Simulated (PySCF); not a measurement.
Saddle point of CH5BFN, closed shell (CH₅BFN ([CH3][B]([NH2])[F]) → CH₂BF ([CH2][B][F]) + NH₃ (still joined by a long B–N bond); bonds formed: N2–H4; bonds broken: C3–H4; bonds weakened to dative contacts: B1–N2), PBE0-D4/def2-TZVP structure:

```xyz
9
angstrom
B -0.2199 0.3934 0.5338
N 1.1935 0.0553 -0.0247
C -1.1939 -0.1999 -0.3765
H 0.2548 -0.7716 -0.3319
F -0.2939 0.7918 1.8058
H 1.6267 0.6713 -0.6992
H 1.8683 -0.2914 0.6425
H -1.0165 -0.2297 -1.4504
H -2.2192 -0.4192 -0.0993
```

Energies are electronic, without zero-point energy. Barriers and step energies count from the start structure reached by relaxing down the imaginary mode; all methods use the PBE0-D4 structures, on which another method's saddle can fall below an end. Program: PySCF 2.14 with density fitting (its default auxiliary sets; JK sets also for MP2 and CCSD(T)). Basis: def2-TZVPP, with def2-QZVPP for the basis limit. Cores are frozen in the correlated methods. B3LYP uses VWN-RPA correlation. Extrapolation: Hartree–Fock as exp(−7.88 √X), correlation as X^−2.97.

```tsv
method	barrier (eV)	step energy (eV)
SPW92	3.017	2.248
PBE-D4	?	2.283
r2SCAN-D4	3.396	2.382
PBE0-D4	?	2.378
B3LYP-D4	?	2.384
BHLYP-D4	3.775	2.492
wB97M-V	3.517	2.392
HF	4.203	2.634
MP2	3.520	2.390
CCSD	3.693	2.418
CCSD(T)	3.576	2.369
```

Question: Fill in the withheld barriers. (Judge from chemistry; the value comes from the calculation.)

Answer: By the calculation: B3LYP-D4 3.523; PBE0-D4 3.412; PBE-D4 3.203 eV. Each is the energy of the saddle less that of the start structure, by the same method.

For comparison, the barrier by CCSD(T) at an estimated basis limit (MP2 extrapolated from triple and quadruple zeta, plus CCSD(T) − MP2 in triple zeta) is 3.551 eV.

No T1 diagnostic of these runs exceeds 0.013.

Labels in which every atom is bracketed show which atoms are joined, not bond orders.

For scale, one of the runs: CCSD(T)/def2-TZVPP, 194 basis functions, launched by `OMP_NUM_THREADS=4 python run.py`. The run took 4.1 min on 4 CPU threads of a Oxide Virtual Turin-like (shared host), with 2.5 GiB of host memory at its peak.
